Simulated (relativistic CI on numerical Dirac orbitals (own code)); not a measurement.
## Hs76+: computed level list

Computed by Dirac-Coulomb-Breit CI, separate exchange-only KLI orbitals for each configuration, a model potential for QED, unscaled Slater integrals (own radial code, finite nucleus).

CI space (outside the closed core [Ar] 3d10): 4s2 4p2, 4s2 4p 4d, 4s 4p3, 4s2 4d2, 4s2 4p 4f, 4p4, 4s 4p2 4d, 4s2 4f2, 4s 4p2 4f, 4p2 4d2, 4s2 4d 4f, 4s 4p 4d2, 4p3 4d, 4p2 4f2, 4s 4p 4d 4f, 4p3 4f, 4s 4p 4f2, 4s2 4d 5s, 4s2 4p 5s, 4p2 4d 4f, 4s2 4f 5s, 4s2 4p 5p, 4s 4p 4d 5s, 4p3 5s, 4s2 4p 5d, 4s 4p2 5s, 4s 4p 4f 5s, 4s2 4p 5f, 4s2 4p 5g, 4p2 4d 5s, 4s 4p2 5p, 4s2 5s2, 4p2 4f 5s, 4s 4p2 5d, 4s2 4p 6s, 4s 4p2 5f. Levels of other configurations are missing.

| No. | Configuration | Term | J | E (10³ cm⁻¹) | % | Next component (%) | Lifetime (s) |
| --- | --- | --- | --- | --- | --- | --- | --- |
| 41 | 4s 4p2 4d | 5F | 2 | 16040.8 | 42 | 22 3F | 2.25e-13 |
| 42 | 4s2 4p 4d | 1P° | 1 | 16064.9 | 61 | 26 3P° | 4.09e-13 |
| 43 | 4s 4p2 4d | 5F | 3 | 16079.0 | 40 | 36 3F | 1.08e-12 |
| 44 | 4s 4p2 4d | 3G | 4 | 16201.9 | 33 | 27 3F | 5.78e-12 |
| 45 | 4s 4p2 4d | 3F | 2 | 16303.4 | 61 | 13 3P | 6.15e-14 |
| 46 | 4s 4p2 4d | 1F | 3 | 16344.6 | 26 | 23 3D | 3.92e-14 |
| 47 | 4s 4p2 4d | 3D | 1 | 16359.6 | 24 | 17 3P | 3.79e-14 |
| 48 | 4s 4p2 4d | 3D | 2 | 16383.5 | 31 | 21 3P | 2.93e-14 |
| 49 | 4s 4p2 4d | 3D | 1 | 16392.4 | 36 | 23 5P | 3.77e-14 |
| 50 | 4s 4p2 4d | 3F | 3 | 16393.2 | 25 | 25 3G | 3.81e-14 |
| 51 | 4s 4p2 4d | 3D | 1 | 16581.4 | 37 | 26 1P | 1.93e-14 |
| 52 | 4s 4p2 4d | 3F | 2 | 16598.8 | 30 | 24 1D | 1.97e-14 |
| 53 | 4s 4p2 4d | 3P | 0 | 16615.8 | 67 | 15 1S | 2.19e-14 |
| 54 | 4s 4p2 4d | 5D | 4 | 17153.5 | 46 | 34 5F | 7.46e-12 |
| 55 | 4s2 4d2 | 3F | 2 | 17171.2 | 61 | 24 1D | 1.62e-14 |
| 56 | 4s 4p2 4d | 3G | 5 | 17302.9 | 64 | 35 5F | 2.03e-11 |
| 57 | 4s2 4d2 | 3P | 0 | 17306.3 | 57 | 32 1S | 1.57e-14 |
| 58 | 4s 4p2 4d | 3P | 2 | 17310.3 | 35 | 17 5P | 2.29e-13 |
| 59 | 4s 4p2 4d | 3F | 3 | 17388.7 | 40 | 26 5P | 3.47e-13 |
| 60 | 4s 4p2 4d | 3D | 3 | 17449.1 | 62 | 12 1F | 1.94e-13 |
| 61 | 4s 4p2 4d | 3P | 1 | 17463.7 | 33 | 31 3D | 3.99e-13 |
| 62 | 4s 4p2 4d | 3F | 4 | 17481.5 | 39 | 38 1G | 2.41e-13 |
| 63 | 4s 4p2 4d | 1D | 2 | 17499.3 | 34 | 21 3P | 1.64e-13 |
| 64 | 4s 4p2 4d | 3D | 3 | 17543.5 | 42 | 27 3F | 4.86e-14 |
| 65 | 4s 4p2 4d | 3F | 4 | 17570.4 | 60 | 24 3G | 8.10e-14 |
| 66 | 4s 4p2 4d | 3D | 1 | 17583.8 | 37 | 30 1P | 1.07e-13 |
| 67 | 4s 4p2 4d | 3S | 1 | 17672.3 | 29 | 24 1P | 1.13e-13 |
| 68 | 4s 4p2 4d | 3P | 0 | 17676.4 | 52 | 41 1S | 2.20e-13 |
| 69 | 4s 4p2 4d | 3D | 2 | 17691.1 | 40 | 26 1D | 6.17e-14 |
| 70 | 4s 4p2 4d | 1F | 3 | 17707.8 | 45 | 31 3F | 5.90e-14 |

Energies count from the lowest computed level; ° marks odd parity; lifetimes are radiative, by E1, M1, E2, M2 decay to levels of this space only.

The mean weight of the leading LS term, summed over parents, in these 30 levels is 43 %, and that of the leading jj configuration (from the same eigenvectors) 96 %, so jj coupling describes them better and the LS labels are nominal.

At this charge energies of transitions that change n are usually good to better than 1 %, and those within a shell (Δn = 0) to a few per cent.

LS names give the leading component of a level, which can be under half, so a name can repeat, a term be missing and a line seem to break the LS rules.

The run behind this needed 4.7 s on one thread (processor not recorded).
